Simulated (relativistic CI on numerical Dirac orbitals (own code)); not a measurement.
Electric-dipole lines of Cf95+

Method of calculation: Dirac-Coulomb-Breit CI, KLI orbitals optimised for each configuration, model QED, unscaled Slater integrals (own radial code, finite nucleus).

Configurations in the expansion (outside the closed core 1s2): 2s, 2p, 3s, 3p, 3d, 4s, 4p, 4d, 4f, 5s, 5p, 5d, 5f, 5g. Levels of other configurations are missing.

```csv
λ vac (Å),Lower,Upper,A (s⁻¹),gf,Branching (%)
0.5257,2p ²P°1/2 [2],3d ²D3/2 [7],5.60e+15,9.28e-01,85.1
0.6786,2p ²P°3/2 [3],3d ²D5/2 [8],5.38e+15,2.23e+00,98.4
1.3142,3d ²D3/2 [7],5f ²F°5/2 [20],3.99e+14,6.20e-01,58.7
1.3683,3d ²D5/2 [8],5f ²F°7/2 [23],3.87e+14,8.69e-01,60.8
1.5291,3p ²P°1/2 [5],4d ²D3/2 [12],4.22e+14,5.91e-01,14.5
1.8867,3p ²P°3/2 [6],4d ²D5/2 [14],5.87e+14,1.88e+00,24.7
1.8895,3d ²D3/2 [7],4f ²F°5/2 [13],1.16e+15,3.72e+00,89.9
1.9904,3d ²D5/2 [8],4f ²F°7/2 [15],1.16e+15,5.53e+00,96.0
2.0514,2s ²S1/2 [1],2p ²P°3/2 [3],1.79e+14,4.53e-01,99.6
4.0594,4p ²P°3/2 [11],5d ²D5/2 [21],1.20e+14,1.77e+00,9.7
4.0653,4d ²D3/2 [12],5f ²F°5/2 [20],2.09e+14,3.10e+00,30.7
4.2523,4f ²F°5/2 [13],5g ²G7/2 [22],3.58e+14,7.76e+00,94.1
4.2525,4d ²D5/2 [14],5f ²F°7/2 [23],2.20e+14,4.76e+00,34.5
4.3391,4f ²F°7/2 [15],5g ²G9/2 [24],3.61e+14,1.02e+01,97.4
6.9133,3s ²S1/2 [4],3p ²P°3/2 [6],2.91e+13,8.35e-01,2.2
7.1935,3p ²P°1/2 [5],3d ²D3/2 [7],1.78e+13,5.52e-01,0.3
16.664,4s ²S1/2 [9],4p ²P°3/2 [11],7.12e+12,1.19e+00,0.8
17.284,4p ²P°1/2 [10],4d ²D3/2 [12],5.50e+12,9.85e-01,0.2
33.056,5s ²S1/2 [16],5p ²P°3/2 [18],2.32e+12,1.52e+00,0.4
34.234,5p ²P°1/2 [17],5d ²D3/2 [19],1.94e+12,1.36e+00,0.1
```

Terms are leading LS components. Brackets give the number of a level in order of energy, since labels repeat. The list gives strong lines, with weight on those to low levels, without lines whose two gauges differ by over a factor of 2.5. Levels whose partners in the same complex of configurations lie outside the list can be far off, and so can their lines. Rates are taken at the computed energies, electric ones in the length gauge.

At this charge energies of transitions that change n are usually good to better than 1 %, and those within a shell (Δn = 0) to a few per cent.

Time and hardware: the calculation behind this needed 0.6 s of wall time on one thread (processor not recorded).
